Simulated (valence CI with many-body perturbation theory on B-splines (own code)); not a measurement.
Cm14+: E2, M1 decay

Method: valence CI with perturbative core correlation (CI+MBPT): four valence electrons over a frozen Dirac-Fock core [Xe] 4f14 5d10, a basis of 8 s, 8 p, 9 d, 9 f, 6 g, 3 h, 2 i functions for each j, with the one-electron correlation potential Σ1, the two-electron term Σ2, the three-electron term Σ3, Breit, model QED; selected CI, second order for the rest, scaled by the run's own slope (own B-spline code, finite nucleus).

No measured spectrum was set against this ion. As an estimate, terms of the open shell hold to a few per cent of their energy, and close levels can change places; configurations with another count of f electrons can be misplaced by thousands of cm⁻¹. Core correlation moves these levels by up to 30000 cm⁻¹, and in measured spectra 5 to 20 % of such shifts remained as error; rates that hang on mixing are uncertain with them.

Lines 1 to 50 of 120 in falling wavelength, among levels below 360540 cm⁻¹, chosen from the decays that carry over 1 % of a level's rate. Wavelengths and rates use the calculated energies, so an error of 3000 cm⁻¹ moves a line at 1239 nm by 37 % and its rate by three times that or more. Electric multipoles are in the length gauge, E1 and E2 with the static RPA response of the core. S is in atomic units (e²a₀⁴ for E2 and M2, e²a₀⁶ for E3), for M1 in squared Bohr magnetons. Weak lines are less certain than strong ones. Lines between different terms over intervals too small for the method are left out, as are lines whose strength nearly cancels.

Levels are named by their leading jj configuration (3d3/2^4 stands for four electrons in 3d with j = 3/2), which in mixed levels can hold well under half, so a name can repeat and another be missing.

```tsv
λ vac (nm)	Upper	Lower	Type	A (s⁻¹)	S (a.u.)
1239	(5f5/2 6s^2 6p1/2) J=2	(5f5/2 6s^2 6p1/2) J=3	M1	3.82e-01	1.35e-01
916.3	(5f5/2 5f7/2 6s^2) J=3	(5f5/2^2 6s^2) J=2	M1	2.76e+01	5.51e+00
880.1	(5f7/2^2 6s^2) J=6	(5f5/2 5f7/2 6s^2) J=5	M1	2.94e+01	9.65e+00
836.5	(5f5/2 5f7/2 6s^2) J=2	(5f5/2 5f7/2 6s^2) J=3	M1	8.90e+00	9.66e-01
828.9	(5f7/2 6s^2 6p1/2) J=3	(5f5/2 6s^2 6p1/2) J=2	M1	2.05e+01	3.03e+00
717.9	(5f5/2 5f7/2 6s^2) J=5	(5f5/2^2 6s^2) J=4	M1	6.31e+01	9.53e+00
702.4	(5f7/2^2 6s^2) J=2	(5f5/2 5f7/2 6s^2) J=1	M1	2.02e+01	1.30e+00
670.3	(5f7/2^2 6s^2) J=4	(5f5/2 5f7/2 6s^2) J=4	M1	3.10e+01	3.12e+00
635.8	(5f7/2^2 6s^2) J=4	(5f5/2 5f7/2 6s^2) J=3	M1	4.26e+01	3.65e+00
580.5	(5f5/2 5f7/2 6s^2) J=6	(5f7/2^2 6s^2) J=6	M1	1.62e+01	1.52e+00
517.4	(5f7/2^2 6s^2) J=2	(5f5/2 5f7/2 6s^2) J=2	M1	7.46e+01	1.92e+00
509.1	(5f5/2 5f7/2 6s^2) J=3	(5f5/2^2 6s^2) J=4	M1	1.65e+00	5.67e-02
496.6	(5f7/2 6s^2 6p1/2) J=3	(5f5/2 6s^2 6p1/2) J=3	M1	4.08e+00	1.30e-01
489.0	(5f5/2 5f7/2 6s^2) J=4	(5f5/2^2 6s^2) J=4	M1	2.50e+01	9.73e-01
466.4	(5f7/2^2 6s^2) J=4	(5f5/2 5f7/2 6s^2) J=5	M1	8.43e+00	2.85e-01
445.1	(5f7/2 6s^2 6p1/2) J=4	(5f5/2 6s^2 6p1/2) J=3	M1	1.34e+02	3.94e+00
437.3	(5f5/2 5f7/2 6s^2) J=2	(5f5/2^2 6s^2) J=2	M1	4.35e+01	6.75e-01
349.8	(5f5/2 5f7/2 6s^2) J=6	(5f5/2 5f7/2 6s^2) J=5	M1	5.95e+01	1.23e+00
319.7	(5f7/2^2 6s^2) J=2	(5f5/2 5f7/2 6s^2) J=3	M1	2.64e+01	1.60e-01
282.7	(5f7/2^2 6s^2) J=4	(5f5/2^2 6s^2) J=4	M1	5.29e+00	3.99e-02
232.8	(5f5/2^2 6s^2) J=4	(5f7/2 6s^2 6p1/2) J=4	M1	4.68e+00	1.97e-02
220.8	(5f5/2^2 6s^2) J=4	(5f7/2 6s^2 6p1/2) J=3	M1	1.42e+00	5.10e-03
216.5	(5f7/2^2 6s^2) J=0	(5f5/2 5f7/2 6s^2) J=1	M1	5.46e+02	2.06e-01
195.0	(5f7/2^2 6s^2) J=0	(5f5/2 5f7/2 6s^2) J=2	E2	1.13e+01	2.85e-01
193.5	(5f5/2^2 6s^2) J=2	(5f7/2 6s^2 6p1/2) J=4	E2	8.79e-01	1.06e-01
185.1	(5f5/2^2 6s^2) J=2	(5f7/2 6s^2 6p1/2) J=3	M1	1.60e+00	1.88e-03
185.1	(5f5/2^2 6s^2) J=2	(5f7/2 6s^2 6p1/2) J=3	E2	1.40e+00	1.36e-01
177.8	(5f5/2 6s^2 6p1/2) J=2	(6s^2 6p1/2^2) J=0	E2	1.07e+01	8.50e-01
175.8	(5f5/2 5f7/2 6s^2) J=5	(5f7/2 6s^2 6p1/2) J=4	E2	9.52e+00	1.57e+00
175.8	(5f5/2 5f7/2 6s^2) J=5	(5f7/2 6s^2 6p1/2) J=4	M1	2.80e+00	6.19e-03
174.3	(5f5/2^2 6s^2) J=4	(5f5/2 6s^2 6p1/2) J=2	E2	7.60e+00	9.84e-01
168.8	(5f5/2 5f7/2 6s^2) J=5	(5f7/2 6s^2 6p1/2) J=3	E2	4.80e+00	6.47e-01
159.7	(5f5/2 5f7/2 6s^2) J=3	(5f7/2 6s^2 6p1/2) J=4	M1	5.91e+00	6.25e-03
159.7	(5f5/2 5f7/2 6s^2) J=3	(5f7/2 6s^2 6p1/2) J=4	E2	5.38e+00	3.49e-01
157.7	(5f5/2 5f7/2 6s^2) J=4	(5f7/2 6s^2 6p1/2) J=4	E2	1.28e+01	1.00e+00
154.0	(5f5/2 5f7/2 6s^2) J=3	(5f7/2 6s^2 6p1/2) J=3	E2	2.36e+01	1.28e+00
154.0	(5f5/2 5f7/2 6s^2) J=3	(5f7/2 6s^2 6p1/2) J=3	M1	5.24e+00	4.96e-03
152.8	(5f5/2^2 6s^2) J=4	(5f5/2 6s^2 6p1/2) J=3	E2	3.79e+01	2.54e+00
152.8	(5f5/2^2 6s^2) J=4	(5f5/2 6s^2 6p1/2) J=3	M1	2.43e+01	2.89e-02
152.1	(5f5/2 5f7/2 6s^2) J=4	(5f7/2 6s^2 6p1/2) J=3	E2	1.58e+01	1.04e+00
151.3	(5f5/2^2 6s^2) J=2	(5f5/2 6s^2 6p1/2) J=2	E2	4.85e+01	1.72e+00
151.3	(5f5/2^2 6s^2) J=2	(5f5/2 6s^2 6p1/2) J=2	M1	1.10e+01	7.09e-03
146.5	(5f7/2^2 6s^2) J=6	(5f7/2 6s^2 6p1/2) J=4	E2	1.24e+01	9.74e-01
134.8	(5f5/2^2 6s^2) J=2	(5f5/2 6s^2 6p1/2) J=3	E2	1.24e+01	2.47e-01
134.8	(5f5/2^2 6s^2) J=2	(5f5/2 6s^2 6p1/2) J=3	M1	1.20e+00	5.45e-04
130.1	(5f5/2 5f7/2 6s^2) J=2	(5f7/2 6s^2 6p1/2) J=3	E2	3.56e+01	5.92e-01
130.1	(5f5/2 5f7/2 6s^2) J=2	(5f7/2 6s^2 6p1/2) J=3	M1	3.12e+01	1.27e-02
129.9	(5f5/2 5f7/2 6s^2) J=3	(5f5/2 6s^2 6p1/2) J=2	M1	3.16e+01	1.80e-02
127.7	(5f7/2^2 6s^2) J=4	(5f7/2 6s^2 6p1/2) J=4	M1	1.15e+02	8.01e-02
124.0	(5f7/2^2 6s^2) J=4	(5f7/2 6s^2 6p1/2) J=3	M1	8.10e+01	5.15e-02
```

Cost: the calculation behind this took 7.3 min (wall time) on one thread of Intel Xeon at 2.3 GHz. The host was shared with other jobs.
